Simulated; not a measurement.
Reactions of C2H7BZn (`B[CH](C)[ZnH]`).

Isolated molecules relaxed with PBE0-D4/def2-TZVP; ΔE leaves out vibrations. CCSD(T)/CBS is the MP2 limit (def2-TZVPP, def2-QZVPP) plus CCSD(T) − MP2 in def2-TZVPP, frozen cores. This one scheme is used for every species. DFT in def2-TZVPP. For Se outer-core shells are correlated without core-valence functions, which leaves a few kJ/mol of doubt a bond. Scalar relativity is left out up to krypton. Each species was taken in one conformer, which may not be the lowest. Close contacts that the SMILES don't draw, and that count in the energies: O···B 1.76 Å in `BC(C)CO`.

| reaction | PBE-D4 (kJ/mol) |
| --- | --- |
| `B[CH](C)[ZnH]` + SiH₄ → `B[CH]([SiH3])[ZnH]` + CH₄ | -66 |
| `B[CH](C)[ZnH]` + `B[SiH2]Cl` → `B[SiH2]B` + `C[CH](Cl)[ZnH]` | 209 |
| `B[CH](C)[ZnH]` + H₂Se → `BC(C)[SeH]` + `[ZnH2]` | 80 |
| `B[CH](C)[ZnH]` + `F[C@H]1[SiH2][C@@H]1F` → `B[SiH]1[C@@H](F)[C@@H]1F` + `C[CH2][ZnH]` | 49 |
| `B[CH](C)[ZnH]` + `OCO[SiH2]F` → `F[SiH2][O][ZnH]` + `BC(C)CO` | -65 |
| `B[CH](C)[ZnH]` + `CNCF` → `FC[NH][ZnH]` + `BC(C)C` | -4 |
| `B[CH](C)[ZnH]` + `[OH][Al]([OH])[F]` → `B[O][Al]([OH])[F]` + `C[CH2][ZnH]` | -68 |
| `B[CH](C)[ZnH]` + `COCBF` → `BBCOC` + `C[CH](F)[ZnH]` | 282 |
| `B[CH](C)[ZnH]` + `BCCN` → `N[CH2][ZnH]` + `BCC(B)C` | 42 |
| `B[CH](C)[ZnH]` → `BC[CH2][ZnH]` | 64 |

Task: Give the CCSD(T)/CBS values in the same order. (Estimate.)

Result: Computed: -74, 219, 75, 60, -82, -18, -77, 300, 55, 60 kJ/mol.

Largest T1 diagnostic: 0.016, for `[ZnH2]`.

Wall-clock times of runs on species here (3 to 15 atoms): PBE-D4/def2-TZVPP single point (28 runs), 0.3 to 5.5 s each; CCSD(T)/def2-TZVPP single point (18 runs), 0.55 s to 7.2 min each. They ran on 2 to 4 threads of various AMD EPYC, Arm Neoverse and Intel Xeon processors (where recorded). Some hosts were shared, and the program was a development build.
